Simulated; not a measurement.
Species: H$_{2}$GeO$_{2}$, charge 0, singlet. H2GeO2 (SMILES [OH][Ge][OH]).
B3LYP-D3(BJ)/def2-TZVP minimum from the program:
```
Ge
O 1 1.7964
H 2 0.9637 1 112.77
O 1 1.7964 2 93.51 3 180.00
H 4 0.9637 1 112.77 2 -180.00
```
Charge 0, spin multiplicity 1.

Total energies in cc-pVTZ, 18 correlated electrons, 16 frozen orbitals. UHF or UKS for unpaired electrons; spin-orbit terms are left out. Cores are frozen in correlated methods (noble-gas shells, and filled d and f shells in the p block). No relativity.

```
method    program  energy (Eh)  minus CCSDT(Q) (mEh)
--------  -------  -----------  --------------------
HF        unnamed  -2226.40686                622.65
MP2       unnamed  -2226.99679                 32.72
CCSD      unnamed  -2227.00428                 25.23
CCSD(T)   unnamed  -2227.02771                  1.80
CCSDT(Q)  unnamed  -2227.02951                  0.00
```

Rough core times of the program's runs on a shared machine: CCSD(T) under 20 s, CCSDT(Q) 20 min.
